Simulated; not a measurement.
Species: Rf0.5+. Configuration: [Rn] 5f14 6d2 7s(up 1, down 0.5) (fractional occupations, a model configuration). Calculated with a radial shooting solver on a logarithmic mesh with Libxc functionals: scalar-relativistic Kohn-Sham, PBE, spin-polarised, spherical densities, finite nucleus; open shells are filled with parallel spins first (spin-orbit coupling, left out, can overturn this in heavy ions); Fermi nuclear charge, rms radius 5.95 fm (estimated from 0.836 A^(1/3) + 0.57 fm).

Normalised radial functions P(r) = r R(r), r in bohr:

r,6p up,7s down,6d down
0.002362,0.0140,0.0470,0.0001
0.002772,0.0177,0.0488,0.0002
0.003253,0.0225,0.0500,0.0003
0.003787,0.0281,0.0503,0.0004
0.004444,0.0354,0.0495,0.0006
0.005215,0.0443,0.0473,0.0009
0.00612,0.0551,0.0432,0.0013
0.007124,0.0674,0.0374,0.0020
0.008361,0.0824,0.0289,0.0029
0.009811,0.0996,0.0179,0.0044
0.01151,0.1186,0.0044,0.0064
0.01351,0.1385,-0.0112,0.0094
0.01573,0.1570,-0.0273,0.0133
0.01846,0.1741,-0.0443,0.0191
0.02166,0.1856,-0.0593,0.0269
0.02542,0.1877,-0.0697,0.0372
0.02983,0.1758,-0.0727,0.0503
0.03473,0.1477,-0.0661,0.0654
0.04075,0.0976,-0.0474,0.0836
0.04782,0.0266,-0.0169,0.1026
0.05612,-0.0598,0.0220,0.1199
0.06586,-0.1493,0.0620,0.1314
0.07667,-0.2196,0.0912,0.1321
0.08998,-0.2552,0.1013,0.1167
0.1056,-0.2300,0.0812,0.0808
0.1239,-0.1338,0.0299,0.0240
0.1454,0.0210,-0.0410,-0.0472
0.1693,0.1859,-0.1045,-0.1155
0.1986,0.3192,-0.1383,-0.1685
0.2331,0.3486,-0.1157,-0.1810
0.2736,0.2382,-0.0349,-0.1387
0.321,0.0064,0.0766,-0.0433
0.3737,-0.2549,0.1657,0.0767
0.4386,-0.4638,0.1931,0.1974
0.5147,-0.5040,0.1280,0.2699
0.604,-0.3340,-0.0122,0.2626
0.7088,0.0027,-0.1715,0.1684
0.8251,0.3802,-0.2784,0.0162
0.9683,0.7244,-0.2965,-0.1755
1.136,0.9318,-0.2046,-0.3616
1.333,0.9748,-0.0256,-0.5114
1.552,0.8850,0.1824,-0.6045
1.822,0.7058,0.3912,-0.6467
2.138,0.4996,0.5482,-0.6388
2.509,0.3140,0.6303,-0.5931
2.944,0.1742,0.6327,-0.5215
3.427,0.0875,0.5711,-0.4388
4.022,0.0363,0.4613,-0.3458
4.72,0.0125,0.3345,-0.2562
5.539,0.0035,0.2166,-0.1772
6.5,0.0008,0.1234,-0.1127
7.567,0.0001,0.0631,-0.0667
8.88,0.0000,0.0265,-0.0343
10.42,0.0000,0.0092,-0.0154

6p up: eigenvalue -36.992 eV, 4 radial nodes at r = 0.0504, 0.143, 0.322, 0.708 bohr, <r> = 1.46 bohr, 90 % of the charge inside 2.12 bohr. 7s down: eigenvalue -7.920 eV, 6 radial nodes at r = 0.0121, 0.0514, 0.133, 0.288, 0.597, 1.36 bohr, <r> = 3.21 bohr, 90 % of the charge inside 4.73 bohr. 6d down (empty): eigenvalue -4.405 eV, 3 radial nodes at r = 0.131, 0.340, 0.837 bohr, <r> = 2.69 bohr, 90 % of the charge inside 4.34 bohr.

Run time: the calculation behind this took 0.42 s of wall time on one thread (processor not recorded).
